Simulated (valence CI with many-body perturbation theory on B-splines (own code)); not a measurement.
Ladder of approximations for Mt85+

Calculated by valence CI with perturbative core correlation (CI+MBPT): six valence electrons over a frozen Dirac-Fock core [Ar], a basis of 7 s, 7 p, 8 d, 6 f, 4 g, 1 h functions for each j, with the one-electron correlation potential Σ1 (screened to all orders), the two-electron term Σ2, the three-electron term Σ3, Breit, model QED; selected single and double excitations, second order for the rest, scaled by the run's own slope (own B-spline code, finite nucleus).

No measured spectrum was set against this ion. As an estimate, large intervals hold to a few tenths of a per cent, small ones and those within an open d or f shell to about a per cent. Among the levels kept, up to 420 cm⁻¹ of a level comes from second order outside the variational space, and about a tenth of that is noise between levels of different J, which matters for small intervals. The list stops below the first excitations out of the core. Only levels of the ground parity were solved; by the run's estimate the other parity begins above the list, which can be wrong where configurations are misplaced.

Each rung adds one term. CI alone is the Dirac-Coulomb CI over the frozen core; QED comes last and gives the full result, which names the levels. Energies are above (3d3/2^4 3d5/2^2) J=4 on the same rung, in eV.

Levels are named by their leading jj configuration (3d3/2^4 stands for four electrons in 3d with j = 3/2), which in mixed levels can hold well under half, so a name can repeat and another be missing.

```json
{"Level": "(3d3/2^4 3d5/2^2) J=2", "CI alone": "13.07"}
{"Level": "(3d3/2^4 3d5/2^2) J=0", "CI alone": "46.04"}
{"Level": "(3d3/2^3 3d5/2^3) J=4", "CI alone": "427.06"}
{"Level": "(3d3/2^3 3d5/2^3) J=3", "CI alone": "426.58"}
{"Level": "(3d3/2^3 3d5/2^3) J=6", "CI alone": "442.79"}
{"Level": "(3d3/2^3 3d5/2^3) J=5", "CI alone": "441.64"}
{"Level": "(3d3/2^3 3d5/2^3) J=1", "CI alone": "434.12"}
```

Q: What do these energies become with core correlation, Breit and QED?

A: (3d3/2^4 3d5/2^2) J=2 15.32 (+2.249); (3d3/2^4 3d5/2^2) J=0 51.31 (+5.270); (3d3/2^3 3d5/2^3) J=4 423.39 (-3.664); (3d3/2^3 3d5/2^3) J=3 424.82 (-1.768); (3d3/2^3 3d5/2^3) J=6 431.84 (-10.949); (3d3/2^3 3d5/2^3) J=5 433.85 (-7.793); (3d3/2^3 3d5/2^3) J=1 434.26 (+0.132).

Q: How does the ionisation energy move along the ladder, and which term matters most?

A: CI alone 12312, + Σ1 12314, + Σ2 12328, + Σ3 12328, + Breit 12319, + QED 12319 eV. The largest step is Σ2, 14 eV. NIST lists 12320 ± 220 eV (theoretical).

Time and hardware: the calculation behind this needed 2.7 min of wall time on one thread of Intel Xeon at 2.3 GHz. The host was shared, so the time is rough.
